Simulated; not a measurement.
Reactions of CH$_{6}$AsNOSi (`N[SiH]([AsH2])C=O`).

Program: an electronic-structure code. Geometries: PBE0-D4/def2-TZVP. ΔE: electronic, gas phase. CCSD(T)/CBS adds triple-zeta CCSD(T) − MP2 to the extrapolated MP2 energy (def2 sets, frozen cores). This one scheme is used for every species, atoms too. No spin–orbit coupling; open shells (•) take unrestricted orbitals. Spin–orbit coupling would lower the free atoms: a little for C, O, Si. Bonds to As, Br are less sure, by a few kJ/mol each and by 10 to 20 or more in all where they break to atoms, as the def2 sets lack core-valence functions. Scalar relativity is left out up to krypton. Each species was taken in one conformer, which may not be the lowest.

Problem. Order these by ΔE at CCSD(T)/CBS, lowest first. (Estimate.)
A. `N[SiH]([AsH2])C=O` + `NC[SiH3]` → `NC([SiH3])[AsH2]` + `N[SiH2]C=O`
B. `N[SiH]([AsH2])C=O` + H₂ → `N[SiH2]C=O` + `[AsH3]`
C. `N[SiH]([AsH2])C=O` + `CCl` → `N[SiH](C=O)CCl` + `[AsH3]`
D. `N[SiH]([AsH2])C=O` + CH₃OH → `N[SiH](C=O)CO` + `[AsH3]`
E. `N[SiH]([AsH2])C=O` + HBr → `N[SiH](Br)C=O` + `[AsH3]`
F. `N[SiH]([AsH2])C=O` → As• + C• + 6 H• + N• + O• + Si•

Solution. E (-78.5 kJ/mol), B (+14.5 kJ/mol), C (+32.0 kJ/mol), D (+45.9 kJ/mol), A (+57.3 kJ/mol), F (+3725.9 kJ/mol).

Largest T1 diagnostic: 0.014, for `N[SiH2]C=O`.

Wall times of runs on species here (2 to 13 atoms): PBE0-D4/def2-TZVP vibrational analysis (8 runs), 0.15 s to 3.8 min each on 2 to 4 threads; PBE0-D4/def2-TZVP relaxation (12 runs), 0.15 to 88 s each on 2 to 4 threads, plus one NVIDIA H100 GPU for 2 of the runs. They ran on various AMD EPYC and Arm Neoverse processors (where recorded). Some hosts and some GPUs were shared with other jobs. The program was a development build.
